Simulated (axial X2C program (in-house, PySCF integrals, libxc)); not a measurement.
**Which molecule has these constants?**

Calculated with an in-house all-electron X2C program for linear molecules (integrals from PySCF), spin-free (one-electron X2C) or two-component (2c: spin–orbit coupling with atomic mean-field Coulomb and Gaunt terms, which also bring small scalar terms), in Dyall basis sets with cores contracted in-house; open shells are unrestricted.

A two-component PBE0 calculation in a Dyall 3-zeta basis gave Re = 3.364 Å, ωe = 88.1 cm⁻¹, De = 0.24 eV, Ω = 3/2.

Problem. Which molecule is it?
A. KAt⁺
B. KBr⁺
C. KI⁺
D. KCl⁺

Solution. B. The others have KI⁺ 3.550 Å and 84.9 cm⁻¹ (Ω = 3/2); KAt⁺ 3.637 Å and 80.8 cm⁻¹ (Ω = 3/2); KCl⁺ 3.250 Å and 99.3 cm⁻¹ (Ω = 3/2).

Each entry is the lowest single determinant of a limited PBE0 search at one distance. De goes to single-determinant-based atoms at the same level (for ions the charge split of lowest energy) and is withheld (n/a) where an atom does not fit its ground term or J level. Main or longest-lived isotopes. One determinant is a doubtful description, or other states lie close, for KBr⁺, KI⁺, KAt⁺, KCl⁺; these need not be ground states, and all values refer to the states named. Some light 2c atoms are not at their ground J level, so De misses part of their lowering (0.04 eV or less). The functionals have no current term, which raises determinants with orbital currents. Where the atoms have a lower orbital projection than the molecule, De at mean-field level may be about a tenth of an eV too small.

Timing: 4 timed runs behind this (inputs of 2 atoms) needed 3.1 to 13 s of wall time each, on one thread of Arm Neoverse V1 (where recorded). Some hosts were shared with other jobs, which can slow a run.
